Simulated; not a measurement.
Mulliken charges of C2H5GeNO, SMILES `[OH][GeH2][C]1=CN1` from B3LYP/def2-TZVPP (PBE0-D4/def2-TZVP geometry).

| atom | x (Å) | y (Å) | z (Å) | charge (e) |
| --- | --- | --- | --- | --- |
| O1 | -2.280 | -0.501 | 0.038 | -0.426 |
| Ge2 | -0.642 | -1.190 | 0.101 | 0.408 |
| C3 | 0.630 | 0.235 | 0.167 | 0.010 |
| C4 | 1.659 | 0.908 | 0.516 | -0.142 |
| N5 | 1.126 | 1.366 | -0.769 | -0.373 |
| H6 | -2.493 | -0.139 | -0.825 | 0.175 |
| H7 | -0.588 | -2.003 | 1.395 | 0.007 |
| H8 | -0.381 | -2.020 | -1.167 | -0.011 |
| H9 | 2.514 | 1.108 | 1.138 | 0.202 |
| H10 | 0.538 | 2.185 | -0.591 | 0.150 |

Problem. By hand: the dipole of these point charges (1 e Å = 4.8032 D).

Solution. Σ q r = (0.212, -0.373, 0.260) e Å, of length 0.502 e Å = 2.41 D.

Problem. How does the dipole of the full density compare? (Estimate.)

Solution. The program gave: (0.094, -0.007, 0.130) e Å, 0.77 D; the point charges give 3.13 times that, at 46° from its direction.

Point charges leave out the atoms' own dipoles, such as those of lone pairs, and Mulliken's split depends on the basis, so the two needn't agree.

B3LYP here is the variant with VWN-RPA as its local correlation; programs differ in this.

Wall times of runs on this molecule (10 atoms): PBE0-D4/def2-TZVPP single point, 3.1 s; PBE0-D4/def2-TZVP relaxation, 46 s. They ran on 4 threads of Arm Neoverse V1. The hosts were shared, so the times are rough. The program was a development build.
